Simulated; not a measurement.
Polarisability of neutral polonium, [Hg] 6p4, at imaginary frequency. Method: non-relativistic Kohn-Sham, PBE, spin-polarised, spherical densities, point nucleus; open shells are filled with parallel spins first (spin-orbit coupling, left out, can overturn this in heavy ions); relativity is left out, which matters for an element this heavy; computed with a radial shooting solver on a logarithmic mesh with Libxc functionals. Response by self-consistent Sternheimer equations with the Hartree and adiabatic LDA kernel.

w (hartree)  alpha1(iw) (bohr^3)
0.00266                    49.37
0.0143                     49.26
0.0360                     48.63
0.0697                     46.75
0.118                      42.73
0.186                      36.22
0.280                      28.06
0.413                      19.82
0.605                      12.93
0.892                      7.935
1.35                       4.656
2.12                       2.574
3.59                       1.242
6.94                      0.4563
17.5                      0.1071

Static values: alpha1 = 49.37 bohr^3 (7.316 angstrom^3; uncoupled 80.94). Recommended static value: 44 bohr^3 (Schwerdtfeger and Nagle, 2023 table).

Timing: the calculation behind this took 2 s (wall time) on one thread (processor not recorded).
